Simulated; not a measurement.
`OC[SiH](O)F` and `O[SiH](F)[SiH2]Cl` differ in one atom or group.

PBE0-D4/def2-TZVP geometries, multiplicity 1. Each molecule was computed in one conformer, which needn't be the lowest.

```
                                                                                  property  `OC[SiH](O)F`
                                                     HOMO–LUMO gap (B3LYP/def2-TZVPP) / eV           7.50
ideal-gas entropy at 298 K and 1 bar (rigid rotor, harmonic PBE0-D4/def2-TZVP) / J/(mol·K)            341
                                                       LUMO energy (B3LYP/def2-TZVPP) / eV          -0.05
                                            size of the dipole moment (PBE/def2-TZVPP) / D           1.31
                                        size of the dipole moment (ωB97M-V/def2-TZVPP) / D           1.32
                                                        LUMO energy (PBE0/def2-TZVPP) / eV           0.28
```

Problem. Give the same properties after the change, and the shifts. (Best estimate.)

Solution. The calculation gave: 
| property | `O[SiH](F)[SiH2]Cl` | shift |
| --- | --- | --- |
| HOMO–LUMO gap (B3LYP/def2-TZVPP) / eV | 6.80 | -0.70 |
| ideal-gas entropy at 298 K and 1 bar (rigid rotor, harmonic PBE0-D4/def2-TZVP) / J/(mol·K) | 370 | 29 |
| LUMO energy (B3LYP/def2-TZVPP) / eV | -1.23 | -1.18 |
| size of the dipole moment (PBE/def2-TZVPP) / D | 1.13 | -0.18 |
| size of the dipole moment (ωB97M-V/def2-TZVPP) / D | 1.26 | -0.06 |
| LUMO energy (PBE0/def2-TZVPP) / eV | -1.05 | -1.33 |

With PBE0 the HOMO falls by 0.46 eV and the LUMO falls by 1.33 eV, so the gap narrows by about 0.87 eV. PBE moves the HOMO by -0.74 eV and ωB97M-V by -0.16 eV. The zero-point energy changes by -60.7 kJ/mol with -3 modes. Dipoles are sizes alone; their direction can turn. Modes under 60 cm⁻¹, often nearly free rotors, make the harmonic entropy too high.

B3LYP here is the variant with VWN-RPA as its local correlation; programs differ in this.

Positive LUMOs are unbound, so they and the gaps depend on the basis.

Wall times of runs on species here (9 to 10 atoms): PBE0-D4/def2-TZVPP single point (2 runs), 2.5 to 2.7 s each; B97M-V/def2-TZVPP single point (2 runs), 4 to 6.5 s each; wB97M-V/def2-TZVPP single point (2 runs), 8 to 11 s each; PBE0-D4/def2-TZVP relaxation (2 runs), 27 to 44 s each; PBE0-D4/def2-TZVP vibrational analysis (2 runs), 91 to 95 s each. They ran on 4 threads of Arm Neoverse V1 (where recorded). Some hosts were shared, and the program was a development build.
